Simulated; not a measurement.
Total energies of Cu(cat)(dadH) (C₈H₈CuN₂O₂) from the program at PBE-D4/def2-TZVP, gas phase (1 Eh = 27.2114 eV = 2625.5 kJ/mol). The reference geometry is relaxed at r2SCAN-D4/def2-SVP.

```
                 state                       geometry  energy (Eh)
      charge 0 doublet                      reference  -2209.50658
      charge 1 triplet                      reference  -2209.24915
     charge -1 triplet                      reference  -2209.56024
      charge 0 quartet  relaxed at r2SCAN-D4/def2-SVP  -2209.48934
free Cu atom (doublet)                              –  -1640.24447
 free O atom (triplet)                              –    -75.00967
 free C atom (triplet)                              –    -37.79597
 free H atom (doublet)                              –     -0.49962
 free N atom (quartet)                              –    -54.53214
```

Single mean-field runs in def2-TZVP are fitted with def2-universal-jkfit.

Q: Work out the vertical ionisation energy to the triplet.

A: E(charge 1 triplet) − E(charge 0 doublet) = -2209.24915 − (-2209.50658) = 0.25743 Eh = 7.01 eV. For comparison, −ε of the highest occupied level of the spin that leaves is 4.60 eV at this level, 2.41 eV less.

Q: Work out the vertical electron affinity, to the triplet.

A: E(charge 0 doublet) − E(charge -1 triplet) = -2209.50658 − (-2209.56024) = 0.05366 Eh = 1.46 eV. The basis lacks diffuse functions, which makes affinities too small.

Q: Give the fundamental gap IE − EA, the Mulliken electronegativity (IE + EA)/2 and the hardness (IE − EA)/2.

A: From the values in Eh: IE − EA = 0.25743 − 0.05366 = 0.20377 Eh = 5.54 eV; (IE + EA)/2 = 4.23 eV; (IE − EA)/2 = 2.77 eV.

Q: Which of the charge 0 states is lowest, and how far above it are the others?

A: The doublet. quartet: -2209.48934 − (-2209.50658) = 0.01724 Eh = 45.3 kJ/mol.

Q: What is the binding energy per atom against free atoms?

A: Atoms: 1 × (-1640.24447) + 2 × (-75.00967) + 8 × (-37.79597) + 8 × (-0.49962) + 2 × (-54.53214) = -2205.69281 Eh. Binding: -2205.69281 − (-2209.50658) = 3.81377 Eh = 103.78 eV, or 4.94 eV for each of 21 atoms (no zero-point energy, no counterpoise term).

At PBE-D4/def2-TZVP the gap within one spin of the charge 1 triplet nearly closes, so an electron or hole may be smeared out by delocalisation error. At PBE-D4/def2-TZVP the highest occupied level of the charge -1 triplet lies above zero (up to 0.72 eV). By energy differences its removal costs 1.46 eV (vertical, to the charge 0 doublet, at PBE-D4/def2-TZVP); self-interaction error and the lack of diffuse functions both raise the level.

Timing: 4 timed runs behind this (PBE-D4/def2-TZVP single point; inputs of 21 atoms) needed 8.6 to 15 s of wall time each, on one NVIDIA H100 GPU, with 2 threads of AMD EPYC 7R13. Launch command: `dft run in.yaml --threads 2 --pin off --events-out ev --progress --plain --max-ram 32768MiB --backend cuda --devices 0, --max-vram 18GiB`. The hosts and some GPUs were shared, and the program was a development build.
